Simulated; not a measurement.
The numbers below are computed, except where a source is named.
Effect of the nuclear size on neutral dubnium, [Rn] 5f14 6d3 7s2. Level of theory: Dirac Kohn-Sham, exchange-only LDA, spin-unpolarised, spherical densities, finite nucleus; open shells fill j = l - 1/2 first; Fermi nuclear charge, rms radius 5.96 fm (a radial shooting solver on a logarithmic mesh with Libxc functionals). The rms radius is varied about that value; shifts are against it.

rms radius (fm)  total energy shift (eV)  density at nucleus (e/bohr^3)  1s1/2 shift (meV)  2s1/2 shift (meV)  6s1/2 shift (meV)  6p1/2 shift (meV)  7s1/2 shift (meV)  6d3/2 shift (meV)  7p1/2 (empty) shift (meV)
5.1732                              -326                      2.088e+07            -120000             -23500              -92.6              -5.63              -6.82               4.10                      0.992
5.5665                              -164                      1.972e+07             -60700             -11900              -46.7              -2.85              -3.43               2.06                      0.500
5.9599                                 0                      1.869e+07              0.000              0.000              0.000              0.000              0.000              0.000                      0.000
6.4367                               203                       1.76e+07              74700              14600               57.4               3.53               4.22              -2.54                     -0.615
7.3664                               607                      1.583e+07             224000              43700                172               10.7               12.6              -7.62                      -1.84

Slopes of the eigenvalues against <r^2> in GHz/fm^2, as finite differences over the two radii next to the reference (eigenvalue slopes, not the field-shift constants of lines): 1s1/2 3130000, 2s1/2 612000, 6s1/2 2410, 6p1/2 148, 7s1/2 177, 6d3/2 -107, 7p1/2 (empty) -25.8.

Run times: 5 timed runs behind this needed 0.21 to 0.24 s of wall time each (median 0.22 s), on one thread (processor not recorded).
